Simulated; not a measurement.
The numbers below are computed, except where a source is named.
Ts I, 117 electrons, occupied as [Rn] 5f14 6d10 7s2 7p5 (a chosen configuration; the ground configuration is not known). Level of theory: scalar-relativistic Kohn-Sham, PW91, spin-polarised, spherical densities, finite nucleus; open shells are filled with parallel spins first (spin-orbit coupling, left out, can overturn this in heavy ions); Fermi nuclear charge, rms radius 6.13 fm (estimated from 0.836 A^(1/3) + 0.57 fm) (a radial shooting solver on a logarithmic mesh with Libxc functionals).

Unscreened Slater integrals over Kohn-Sham orbitals (eV). They are taken over the spin-up orbitals.

integral,value
"F0(7p,7p)",8.6537
"F2(7p,7p)",4.6756
"F0(7p,7s)",10.082
"G1(7p,7s)",4.7189
"F0(7p,6d)",10.652
"F2(7p,6d)",3.5751
"G1(7p,6d)",1.4076
"G3(7p,6d)",1.1687
"F0(7s,7s)",13.080
"F0(7s,6d)",14.770
"G2(7s,6d)",4.8581
"F0(6d,6d)",18.152
"F2(6d,6d)",9.7842
"F4(6d,6d)",6.6489

Derived for the open shells (J is the average intra-shell exchange parameter used in DFT+U). 7p: J = F2/5 = 0.9351 eV.

Time and hardware: the run behind this took 0.38 s (wall time) on one thread (processor not recorded).
